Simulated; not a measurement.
The same redistribution along the group N, As, Sb.

Isolated molecules relaxed with PBE0-D4/def2-TZVP; ΔE leaves out vibrations. CCSD(T)/CBS adds triple-zeta CCSD(T) − MP2 to the extrapolated MP2 energy (def2 sets, frozen cores). This one scheme is used for every species. Functionals use def2-TZVPP. Elements past krypton have def2 core potentials. For As, Sb outer-core shells are correlated without core-valence functions, which leaves a few kJ/mol of doubt a bond. Scalar relativity is left out up to krypton. One conformer a species, not always the lowest.

```csv
reaction,CCSD(T)/CBS(def2) (kcal/mol)
`N[SiH3]` + `OCOB[SiH3]` → `N[SiH2]CO` + `OB[SiH3]`,-9.3
`[SiH3][AsH2]` + `OCOB[SiH3]` → `OC[SiH2][AsH2]` + `OB[SiH3]`,-7.7
`[SiH3][SbH2]` + `OCOB[SiH3]` → `OC[SiH2][SbH2]` + `OB[SiH3]`,?
```

(1) Fill in the missing values. (Best estimate.)

Largest T1 diagnostic: 0.014, for `OB[SiH3]`.

## Answers

(1) The program gave: `[SiH3][SbH2]` + `OCOB[SiH3]` → `OC[SiH2][SbH2]` + `OB[SiH3]`: -8.0 kcal/mol.

Wall-clock times of runs on species here: PBE0-D4/def2-TZVP vibrational analysis (7 runs), 15 s to 3.1 min each. They ran on 2 to 4 threads of Arm Neoverse V1 or Arm Neoverse V2 (where recorded). Some shared hosts; development build.
